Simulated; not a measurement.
Spin states of KI, started from a rough parent molecule geometry. Each multiplicity (1, 3) was relaxed separately, from its own r2SCANh/def2-TZVP with def2 ECPs geometry; that of the singlet:

```xyz
2

K     -1.0293    -0.7119    -0.8987
I      1.0293     0.7119     0.8987
```

Charge 0. Energies are electronic, without zero-point terms. Runs at multiplicity 5 are not shown (unconverged, doubtful or too high), so this orders the listed states alone. The multiplicity alone is fixed; the spatial state is the one that the search reached.

Results with frozen-core MP2/def2-TZVP with def2 ECPs (restricted for the singlet, unrestricted otherwise):

```
state    ΔE (kcal/mol)  <S²> of the reference  point group                                        bonding  Hessian
-------  -------------  ---------------------  -----------  ---------------------------------------------  -------
singlet            0.0                   0.00          C∞v                                     same bonds  minimum
triplet           80.3                   2.01          C∞v  separated K + I (closest contact K···I 4.9 Å)  minimum
```

- singlet: Bond lengths (Å): K1–I2 3.083.
- triplet: Shortest distance (Å): K1···I2 4.93.

Spin–orbit coupling is left out, which matters for heavy atoms.
triplet: Which piece holds the spin is not read from the run.
